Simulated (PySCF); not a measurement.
Dipole moment (D) of eight silicon and germanium compounds: PBE beside M06-2X, computed with PySCF for isolated molecules in the bases named; differences from unrounded values. The eight are the first of their class met in an unordered collection, after screening for sound electronic states; none was chosen by its value, except that the dipole had to exceed 0.05 D. Each molecule has one DFT geometry for both levels.

| molecule | basis | M06-2X | PBE | difference |
|---|---|---|---|---|
| C₂H₁₀O₂Si₂, SMILES C[C@H]([SiH2]O)O[SiH3] | def2-TZVP | 2.19 | … | … |
| C2H8FNSi, SMILES [C@H](C)(N)[SiH2]F | def2-TZVP | 2.10 | 2.05 | -0.06 |
| C3H6FNSi, SMILES NC(F)=C=C[SiH3] | def2-TZVP | 2.36 | 2.36 | 0.00 |
| C3H7NSi2, SMILES [SiH3]C1=C[SiH2]N=C1 | def2-TZVP | 1.98 | 1.78 | -0.20 |
| C2H9FOSi2, SMILES C[SiH2]CO[SiH2]F | def2-TZVP | 0.95 | … | … |
| CH7FOSi2, SMILES C[Si@@H](F)O[SiH3] | def2-TZVP | 1.65 | … | … |
| Si(OH)3(SiH3) (H₆O₃Si₂), SMILES O[Si](O)(O)[SiH3] | def2-TZVP | 1.19 | 0.79 | -0.40 |
| ClF2HSeSi, SMILES F[Si](F)(Cl)[SeH] | def2-TZVP | 1.79 | 1.65 | -0.14 |

**Question.** What belongs in the gaps? (Estimate from the structure and the level; the computed values follow.)

**Answer.** 
- C2H9FOSi2, SMILES C[SiH2]CO[SiH2]F, PBE: 0.71
- C2H9FOSi2, SMILES C[SiH2]CO[SiH2]F, difference: -0.24
- C₂H₁₀O₂Si₂, SMILES C[C@H]([SiH2]O)O[SiH3], PBE: 2.00
- C₂H₁₀O₂Si₂, SMILES C[C@H]([SiH2]O)O[SiH3], difference: -0.19
- CH7FOSi2, SMILES C[Si@@H](F)O[SiH3], PBE: 1.59
- CH7FOSi2, SMILES C[Si@@H](F)O[SiH3], difference: -0.06

PBE lies below M06-2X in 7 and above it in 0 of the eight; the mean signed difference is -0.16 and the largest -0.40 D.
